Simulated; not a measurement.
Species: Th68+. Configuration: [Ar] 3d4 (the NIST ground configuration). Calculated with a radial shooting solver on a logarithmic mesh with Libxc functionals: Dirac Kohn-Sham, PBE, spin-unpolarised, spherical densities, finite nucleus; open shells fill j = l - 1/2 first; Fermi nuclear charge, rms radius 5.7848 fm.

Normalised radial functions P(r) = r R(r) (large component), r in bohr:

```
   r/bohr * 3p3/2 (the largest magnitude, 2.81, reaches the edge; | marks zero)
0.0006898                             *
0.0008561                             *
 0.001063                             *
 0.001319                             *
 0.001637                             *
 0.002031                             *
 0.002521                             |*
 0.003129                             |*
 0.003883                             |*
 0.004819                             | *
 0.005981                             |  *
 0.007423                             |   *
 0.009213                             |    *
  0.01143                             |      *
  0.01419                             |        *
  0.01761                             |           *
  0.02186                             |             *
  0.02713                             |               *
  0.03367                             |                *
  0.04179                             |              *
  0.05186                             |          *
  0.06437                             |  *
  0.07989                     *       |
  0.09915           *                 |
   0.1231   *                         |
   0.1527  *                          |
   0.1895       *                     |
   0.2352               *             |
    0.292                       *     |
   0.3624                           * |
   0.4497                             *
```

3p3/2: eigenvalue -8493.7 eV, 1 radial node at r = 0.0684 bohr, <r> = 0.152 bohr, 90 % of the charge inside 0.226 bohr.

Time and hardware: the run behind this needed 0.06 s on one thread (processor not recorded).
